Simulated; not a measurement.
Values are calculated unless marked as measured or tabulated.
Pu10+, 84 electrons, occupied as [Xe] 4f14 5d10 6s1 6p(1/2: 2, 3/2: 3) (not the ground configuration). Code: a radial shooting solver on a logarithmic mesh with Libxc functionals. Model: Dirac Kohn-Sham, BLYP, spin-unpolarised, spherical densities, finite nucleus; Fermi nuclear charge, rms radius 5.8948 fm.

Spin-orbit splittings of the eigenvalues, e(l+1/2) - e(l-1/2), with zeta = 2 splitting/(2l+1) and mean radii in bohr:

| shell | occ. | splitting (eV) | zeta (eV) | <r> j=l-1/2 | <r> j=l+1/2 |
|---|---|---|---|---|---|
| 2p | 6 | 4261 | 2841 | 0.04413 | 0.05463 |
| 3p | 6 | 987.4 | 658.3 | 0.1336 | 0.1525 |
| 3d | 10 | 198.0 | 79.18 | 0.1313 | 0.1369 |
| 4p | 6 | 260.6 | 173.8 | 0.3068 | 0.3438 |
| 4d | 10 | ? | ? | 0.3395 | 0.3504 |
| 4f | 14 | 12.68 | 3.624 | 0.3372 | 0.3425 |
| 5p | 6 | 64.99 | 43.33 | 0.6578 | 0.7323 |
| 5d | 10 | 10.16 | 4.062 | 0.8014 | 0.8250 |
| 6p | 5 | 16.57 | 11.05 | 1.350 | 1.483 |

Estimate the 4d splitting.

Answer. 47.66 eV (zeta = 19.06 eV).

The run behind this needed 0.13 s of wall time on one thread (processor not recorded).
